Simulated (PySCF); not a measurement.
Isomers of C7H11ClO.

All values: PBE0/pcSseg-1 (PySCF) at GFN2-xTB geometries, gas phase, one conformer each.

(1) Rank by dipole moment, highest first.
A. `[Cl:1][C@@H:2]1[CH2:3][CH2:4][C@@H:5]([C@H:6]2[CH2:7][O:8]2)[CH2:9]1` with C4–C5–C6–C7 -153°, Cl1–C2–C3–C4 -78°, C2–C3–C4–C5 -26°, C3–C4–C5–C6 -118°, C5–C6–C7–O8 106°
B. `[CH2:1]=[CH:2][C@H:3]([C:4](=[O:5])[Cl:6])[CH:7]([CH3:8])[CH3:9]` with C1–C2–C3–C4 -110°, C2–C3–C4–O5 -84°, C2–C3–C7–C8 -59°
C. `[CH3:1][CH2:2][C:3]([C:4](=[O:5])[Cl:6])=[C:7]([CH3:8])[CH3:9]` with C1–C2–C3–C4 81°, C2–C3–C4–O5 -172°
D. `[CH3:1][C@@H:2]1[CH2:3][C@@:4]12[CH2:5][O:6][CH2:7][C@@H:8]2[Cl:9]` with C1–C2–C3–C4 -111°, C2–C3–C4–C5 -111°, C3–C4–C5–O6 -163°, C4–C5–O6–C7 36°
E. `[CH3:1][C:2]([CH3:3])([CH3:4])/[CH:5]=[CH:6]/[C:7](=[O:8])[Cl:9]` with C5–C6–C7–O8 0°
F. `[CH2:1]=[CH:2][C@H:3]([CH2:4][CH3:5])[CH2:6][C:7](=[O:8])[Cl:9]` with C1–C2–C3–C4 -123°, C2–C3–C4–C5 64°, C2–C3–C6–C7 -165°, C3–C6–C7–O8 14°

(2) Rank by the highest IAO charge on any atom, lowest value first.
A. `[CH3:1][CH2:2][C:3]([C:4](=[O:5])[Cl:6])=[C:7]([CH3:8])[CH3:9]` with C1–C2–C3–C4 81°, C2–C3–C4–O5 -172°
B. `C[C@@H]1[C@H]2CC[C@]1(Cl)CO2`
C. `[CH3:1][CH:2]([CH3:3])[C@@H:4]1[CH2:5][C@H:6]1[C:7](=[O:8])[Cl:9]` with C1–C2–C4–C5 150°, C5–C6–C7–O8 29°

(3) Rank by HOMO–LUMO gap, lowest first.
A. `[CH3:1][CH:2]([CH3:3])[C@@H:4]1[CH2:5][C@H:6]1[C:7](=[O:8])[Cl:9]` with C1–C2–C4–C5 150°, C5–C6–C7–O8 29°
B. `[CH2:1]=[C:2]([C:3](=[O:4])[Cl:5])[C:6]([CH3:7])([CH3:8])[CH3:9]` with C1–C2–C3–O4 -144°
C. `[CH3:1][CH2:2][C:3]([C:4](=[O:5])[Cl:6])=[C:7]([CH3:8])[CH3:9]` with C1–C2–C3–C4 81°, C2–C3–C4–O5 -172°
D. `[CH3:1][CH2:2][C@@:3]1([CH3:4])[CH2:5][C@H:6]1[C:7](=[O:8])[Cl:9]` with C1–C2–C3–C4 -68°, C5–C6–C7–O8 23°
E. `[CH2:1]=[CH:2][C@H:3]([C:4](=[O:5])[Cl:6])[CH:7]([CH3:8])[CH3:9]` with C1–C2–C3–C4 -110°, C2–C3–C4–O5 -84°, C2–C3–C7–C8 -59°
F. `[CH2:1]=[CH:2][C@H:3]([CH2:4][CH3:5])[CH2:6][C:7](=[O:8])[Cl:9]` with C1–C2–C3–C4 -123°, C2–C3–C4–C5 64°, C2–C3–C6–C7 -165°, C3–C6–C7–O8 14°

Answers

(1) E (4.50 D), C (4.27 D), B (3.09 D), F (2.85 D), A (2.60 D), D (1.49 D).

(2) B (+0.150 e), A (+0.344 e), C (+0.371 e).

(3) C (5.74 eV), B (6.24 eV), E (6.64 eV), F (6.83 eV), D (7.26 eV), A (7.49 eV).

All values together:

| SMILES | μ (D) | HOMO (eV) | LUMO (eV) | lowest IAO charge (e) | highest IAO charge (e) | lowest Hirshfeld charge (e) | highest Hirshfeld charge (e) |
| --- | --- | --- | --- | --- | --- | --- | --- |
| CC[C@@]1(C(=O)Cl)C[C@H]1C | 3.71 | -8.17 | -0.84 | -0.418 (C) | +0.367 (C) | -0.195 (O) | +0.185 (C) |
| CC(C)(C)/C=C/C(=O)Cl | 4.50 | -8.34 | -2.01 | -0.421 (C) | +0.359 (C) | -0.211 (O) | +0.167 (C) |
| C[C@@H]1CCC[C@@H]1C(=O)Cl | 3.12 | -8.33 | -1.00 | -0.424 (C) | +0.368 (C) | -0.186 (O) | +0.195 (C) |
| C=C[C@H](C(=O)Cl)C(C)C | 3.09 | -7.91 | -1.27 | -0.422 (C) | +0.371 (C) | -0.192 (O) | +0.191 (C) |
| CCC(C(=O)Cl)=C(C)C | 4.27 | -7.54 | -1.80 | -0.429 (C) | +0.344 (C) | -0.195 (O) | +0.168 (C) |
| C[C@@H]1[C@H]2CC[C@]1(Cl)CO2 | 1.61 | -7.32 | 0.85 | -0.428 (C) | +0.150 (H) | -0.147 (O) | +0.050 (H) |
| CC(C)[C@@H]1C[C@H]1C(=O)Cl | 3.82 | -8.40 | -0.91 | -0.419 (C) | +0.371 (C) | -0.208 (O) | +0.180 (C) |
| C=C[C@H](CC)CC(=O)Cl | 2.85 | -7.84 | -1.01 | -0.418 (C) | +0.377 (C) | -0.186 (O) | +0.195 (C) |
| Cl[C@@H]1CC[C@@H]([C@H]2CO2)C1 | 2.60 | -7.82 | 0.89 | -0.401 (O) | +0.158 (H) | -0.163 (O) | +0.050 (H) |
| C[C@@H]1C[C@@]12COC[C@@H]2Cl | 1.49 | -7.59 | 0.70 | -0.422 (C) | +0.158 (H) | -0.151 (O) | +0.052 (H) |
| C=C(C(=O)Cl)C(C)(C)C | 3.28 | -8.15 | -1.91 | -0.422 (C) | +0.358 (C) | -0.176 (O) | +0.186 (C) |
| CC[C@@]1(C)C[C@H]1C(=O)Cl | 3.73 | -8.23 | -0.96 | -0.415 (C) | +0.368 (C) | -0.196 (O) | +0.181 (C) |

Conformers: `[CH3:1][CH2:2][C@@:3]1([C:4](=[O:5])[Cl:6])[CH2:7][C@H:8]1[CH3:9]` with C1–C2–C3–C4 -71°, C2–C3–C4–O5 -9°; `[CH3:1][C:2]([CH3:3])([CH3:4])/[CH:5]=[CH:6]/[C:7](=[O:8])[Cl:9]` with C5–C6–C7–O8 0°; `[CH3:1][C@@H:2]1[CH2:3][CH2:4][CH2:5][C@@H:6]1[C:7](=[O:8])[Cl:9]` with C5–C6–C7–O8 -32°, C1–C2–C3–C4 -164°, C2–C3–C4–C5 23°, C3–C4–C5–C6 1°, C4–C5–C6–C7 92°; `[CH2:1]=[CH:2][C@H:3]([C:4](=[O:5])[Cl:6])[CH:7]([CH3:8])[CH3:9]` with C1–C2–C3–C4 -110°, C2–C3–C4–O5 -84°, C2–C3–C7–C8 -59°; `[CH3:1][CH2:2][C:3]([C:4](=[O:5])[Cl:6])=[C:7]([CH3:8])[CH3:9]` with C1–C2–C3–C4 81°, C2–C3–C4–O5 -172°; `[CH3:1][CH:2]([CH3:3])[C@@H:4]1[CH2:5][C@H:6]1[C:7](=[O:8])[Cl:9]` with C1–C2–C4–C5 150°, C5–C6–C7–O8 29°; `[CH2:1]=[CH:2][C@H:3]([CH2:4][CH3:5])[CH2:6][C:7](=[O:8])[Cl:9]` with C1–C2–C3–C4 -123°, C2–C3–C4–C5 64°, C2–C3–C6–C7 -165°, C3–C6–C7–O8 14°; `[Cl:1][C@@H:2]1[CH2:3][CH2:4][C@@H:5]([C@H:6]2[CH2:7][O:8]2)[CH2:9]1` with C4–C5–C6–C7 -153°, Cl1–C2–C3–C4 -78°, C2–C3–C4–C5 -26°, C3–C4–C5–C6 -118°, C5–C6–C7–O8 106°; `[CH3:1][C@@H:2]1[CH2:3][C@@:4]12[CH2:5][O:6][CH2:7][C@@H:8]2[Cl:9]` with C1–C2–C3–C4 -111°, C2–C3–C4–C5 -111°, C3–C4–C5–O6 -163°, C4–C5–O6–C7 36°; `[CH2:1]=[C:2]([C:3](=[O:4])[Cl:5])[C:6]([CH3:7])([CH3:8])[CH3:9]` with C1–C2–C3–O4 -144°; `[CH3:1][CH2:2][C@@:3]1([CH3:4])[CH2:5][C@H:6]1[C:7](=[O:8])[Cl:9]` with C1–C2–C3–C4 -68°, C5–C6–C7–O8 23°.

Cost: 12 timed runs behind this (PBE0/pcSseg-1 NMR shielding; inputs of 20 atoms) needed 33 s to 3.8 min of wall time each (median 92 s), on one thread of various AMD EPYC, Arm Neoverse and Intel Xeon processors (where recorded). Some hosts were shared with other jobs.
